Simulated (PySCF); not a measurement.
# A series of derivatives of B1OCCCO1

Parent skeleton `[BH:1]1[O:2][CH2:3][CH2:4][CH2:5][O:6]1`; one hydrogen on atom 3 is replaced by X. Hydrogens on one atom are averaged.

[PySCF: σ from GIAO-PBE0/pcSseg-1; geometry: PBE0-D3(BJ)/def2-SVP; no solvent model; a single conformation; rapidly exchanging positions averaged; non-relativistic Hamiltonian]

Referencing at the same level of theory: BF3·OEt2 for 11B; H2O for 17O; 13C and 1H against TMS.

Parent (X = H): B1 23.8, O2 130.3, C3 62.4, C4 29.8, C5 62.4, O6 130.3, H(B1) 4.08, H(C3) 3.93, H(C4) 1.68 ppm. Effects are Δδ = δ(X) − δ(H), positive for deshielding.

Q: Give Δδ (ppm) for X = BCl2, OSiH3, cBu, CONH2, 2-furyl, SCH3, CH2CN, CHF2, CH2CF3.

A: 
| X | SMILES | B1 | O2 | C3 | C4 | C5 | O6 | H(B1) | H(C3) | H(C4) |
| --- | --- | --- | --- | --- | --- | --- | --- | --- | --- | --- |
| BCl2 | ClB(Cl)[C@@H]1CCOBO1 | -0.2 | +5.7 | +6.8 | +0.8 | +0.9 | -0.9 | +0.12 | -0.03 | -0.03 |
| OSiH3 | [SiH3]O[C@@H]1CCOBO1 | +0.4 | +50.5 | +31.4 | +8.1 | -1.5 | +1.5 | +0.10 | +1.48 | +0.06 |
| cBu | B1OCC[C@H](C2CCC2)O1 | +0.4 | +13.0 | +8.2 | +2.4 | +0.1 | +0.3 | +0.13 | -0.30 | -0.35 |
| CONH2 | NC(=O)[C@H]1CCOBO1 | +0.1 | +10.1 | +9.2 | +1.7 | +1.0 | +3.5 | +0.12 | +0.10 | +0.28 |
| 2-furyl | B1OCC[C@@H](c2ccco2)O1 | +0.4 | +8.4 | +7.1 | +5.6 | -0.2 | +1.6 | +0.19 | +1.06 | +0.18 |
| SCH3 | CS[C@@H]1CCOBO1 | +0.3 | +26.0 | +15.6 | +3.6 | -3.1 | +2.2 | +0.08 | +0.95 | +0.24 |
| CH2CN | N#CC[C@@H]1CCOBO1 | +0.0 | +19.2 | +6.3 | +4.2 | -0.1 | +1.8 | +0.04 | +0.01 | +0.09 |
| CHF2 | FC(F)[C@H]1CCOBO1 | +0.1 | +4.8 | +9.3 | -0.8 | -0.9 | +0.4 | +0.10 | -0.12 | -0.05 |
| CH2CF3 | FC(F)(F)C[C@H]1CCOBO1 | -0.2 | +19.6 | +3.4 | +5.3 | -0.2 | -1.4 | +0.05 | +0.23 | -0.21 |

Q: Which position responds most, and to which substituents?

A: O2: from +4.8 ppm with CHF2 to +50.5 ppm with OSiH3.

Experimental scales use liquid or dissolved standards, which lie at an offset from isolated H2O (liquid H2O: subtract about 36 ppm).

Timing: 10 timed runs behind this (PBE0/pcSseg-1 NMR shielding; inputs of 13 to 23 atoms) took 8.9 to 90 s of wall time each (median 37 s), on one thread of various Arm Neoverse processors (where recorded). Some hosts were shared with other jobs.
